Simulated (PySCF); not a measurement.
Compounds:
1. SMILES C=C[C@@H]1COBO[C@@H]1F, C₅H₈BFO₂
2. SMILES FC(F)(F)C[SiH2]O[SiH3], C₂H₇F₃OSi₂
3. SMILES F[C@@H]1C[C@@H]1B1OCCO1, C₅H₈BFO₂
4. `InChI=1S/C11H14O/c1-5-10-6-7-12-11(10)9(4)8(2)3/h1,6-9H,2-4H3/t9-/m1/s1`
5. `O[SiH2][C@@H]([SiH3])C(F)(F)F`, C₂H₇F₃OSi₂
6. SMILES C[Si@@H](O[SiH3])C(F)(F)F, C₂H₇F₃OSi₂
7. SMILES [SiH2](C=O)F, CH₃FOSi

- GIAO PBE0/pcSseg-1 shieldings
- PBE0-D3(BJ)/def2-SVP structure
- code: PySCF 2.14
- relativity neglected, single conformer, averaged over atoms made equivalent by symmetry, fast rotation or ring inversion, no solvent model

Shifts are taken against calculated references (same method and geometry level): TMS for $^{1}$H, $^{13}$C. Carbons bonded to boron are broad in practice. Shifts are as computed. Against solution values, carbons near 30 ppm lie about +2 ppm off and those near 130 ppm about +5 ppm. Of 1313 compounds with measured shifts, 239 miss one by over three times the rms of a fit or turn the order of signals round; such compounds aren't used in these exercises. OH and NH positions are gas-phase values without hydrogen bonding to other molecules.

Task: Which show a $^{13}$C signal between 160 and 185 ppm?

Result: 4 (173.0: substituted aromatic carbon next to the ring oxygen).

Task: Which show a $^{13}$C signal above 185 ppm?

Result: 7 (246.5: carbonyl carbon).

Task: Which show a $^{1}$H signal above 9 ppm from a carbon-bound hydrogen?

Result: 7 (12.10: hydrogen on a carbonyl carbon).

Task: Which give exactly 1 $^{13}$C signal?

Result: 7 (δ 246.5).

Time and hardware: 7 timed runs behind this (PBE0/pcSseg-1 NMR shielding; inputs of 7 to 26 atoms) took 3.9 to 33 s of wall time each (median 28 s), on 1 to 2 threads of AMD EPYC 9R45 or Arm Neoverse V2 (where recorded). Some hosts were shared with other jobs.
